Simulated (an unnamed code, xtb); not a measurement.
Molecule: LiCl (charge 0, singlet). SMILES: [Cl-].[Li+]

Atoms: Li1, Cl2. Bonds: Li1-Cl2.

Optimised bond lengths (Å) and angles (degrees) at several levels: GFN1-xTB with xtb; GFN2-xTB with xtb; MP2/def2-TZVP with the unnamed code.

```csv
coordinate,GFN1-xTB,GFN2-xTB,MP2/def2-TZVP
Li1-Cl2,1.953,1.957,?
```

Problem. What belongs in the gaps?

Solution. 
- Li1-Cl2, MP2/def2-TZVP: 2.036
